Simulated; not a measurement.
Results of a calculation; reference values are marked as such.
Neutral roentgenium inside a hard spherical wall (all orbitals vanish at R), configuration held at [Rn] 5f14 6d10 7s1 and not refilled when levels cross. Code: a radial shooting solver on a logarithmic mesh with Libxc functionals. Model: scalar-relativistic Kohn-Sham, PBE, spin-polarised, spherical densities, finite nucleus; open shells are filled with parallel spins first (spin-orbit coupling, left out, can overturn this in heavy ions); Fermi nuclear charge, rms radius 6.05 fm (estimated from 0.836 A^(1/3) + 0.57 fm). Eigenvalues in eV for spin up, with the zero of energy where the potential of the charges vanishes at infinity; a dash marks a level that is unbound or too diffuse for the functional's potential to be trusted. A positive occupied level is held by the wall or, in an anion where self-interaction has pushed it up, behind a barrier. The pressure on the wall is -dE/dV.

| R (bohr) | E (hartree) | kinetic (hartree) | e(5f) | e(6p) | e(7s) | e(6d) | e(7p, empty) | e(7d, empty) | pressure (GPa) |
|---|---|---|---|---|---|---|---|---|---|
| free | -45781.1550 | 60104.990 | -63.120 | -56.127 | -8.609 | -6.537 | - | - | 0 |
| 20 | -45781.1550 | 60104.990 | -63.120 | -56.127 | -8.609 | -6.537 | - | - | < 0.0001 |
| 15 | -45781.1550 | 60104.990 | -63.120 | -56.127 | -8.609 | -6.537 | -0.943 | - | < 0.0001 |
| 12 | -45781.1550 | 60104.990 | -63.119 | -56.127 | -8.609 | -6.537 | -0.910 | 2.127 | < 0.0001 |
| 8 | -45781.1541 | 60105.000 | -63.060 | -56.068 | -8.563 | -6.485 | -0.450 | 4.895 | 0.0477 |
| 7 | -45781.1512 | 60105.028 | -62.922 | -55.935 | -8.453 | -6.367 | 0.051 | 6.797 | 0.273 |
| 3.5 | -45780.2524 | 60109.734 | -52.453 | -46.480 | 2.553 | 2.644 | 21.004 | 48.030 | 301 |
| 2.5 | -45775.0262 | 60132.525 | -28.268 | -25.841 | 41.384 | 27.378 | 81.081 | 133.05 | 4920 |

Cost: 8 timed runs behind this needed 0.24 to 0.28 s of wall time each (median 0.28 s), on one thread (processor not recorded).
